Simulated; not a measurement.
`CB([SiH3])Cl` + `NC[TeH]` → `CB(Cl)CN` + `[SiH3][TeH]`  (redistribution)

Computed with an electronic-structure code on PBE0-D4/def2-TZVP structures; ΔE is electronic, products minus reactants. CCSD(T)/CBS adds triple-zeta CCSD(T) − MP2 to the extrapolated MP2 energy (def2 sets, frozen cores). Functionals use def2-TZVPP. B3LYP here is the variant with VWN-RPA as its local correlation; programs differ in this. Elements past krypton have def2 core potentials. For Te outer-core shells are correlated without core-valence functions, which leaves a few kJ/mol of doubt a bond. One conformer a species, not always the lowest.

(1) Is it downhill or uphill in electronic energy at CCSD(T)/CBS, and by how much? (An estimate is asked.)

(2) What do these levels give: PBE0-D4, B3LYP-D4, ωB97M-V, B2PLYP, PBE, PBE0, B3LYP, HF/def2-TZVPP, SCS-MP2/def2-TZVPP, CCSD/def2-TZVPP, HF/def2-QZVPP, HF/CBS(def2)? (Estimate.)

Largest T1 diagnostic among the species: 0.012.

Answers

(1) The calculation gave: Downhill: ΔE = -28.6 kcal/mol.

(2) The calculation gave: PBE0-D4 -29.4, B3LYP-D4 -28.0, ωB97M-V -30.3, B2PLYP -28.7, PBE -27.3, PBE0 -29.4, B3LYP -28.1, HF/def2-TZVPP -31.3, SCS-MP2/def2-TZVPP -28.7, CCSD/def2-TZVPP -28.7, HF/def2-QZVPP -31.3, HF/CBS(def2) -31.3 kcal/mol.

In def2-TZVPP, CCSD(T) changes the Hartree–Fock value by +3.2 kcal/mol (the triples alone add +0.6 kcal/mol) and MP2 changes it by +1.4 kcal/mol. From PBE to PBE0 (25 % exact exchange), in def2-TZVPP and without D4, ΔE moves by −2.1 kcal/mol.

Wall times of runs on species here (6 to 12 atoms): PBE0-D4/def2-TZVPP single point (4 runs), 1.9 to 6.5 s each on 2 to 4 threads; B97M-V/def2-TZVPP single point (3 runs), 7.5 to 13 s each on 2 threads; PBE0-D4/def2-TZVP relaxation (4 runs), 12 s to 4.2 min each on 2 to 4 threads; CCSD(T)/def2-TZVPP single point (4 runs), 27 s to 3.4 min each on 2 to 4 threads. The processor was Arm Neoverse V1 (where recorded). Some hosts were shared, and the program was a development build.
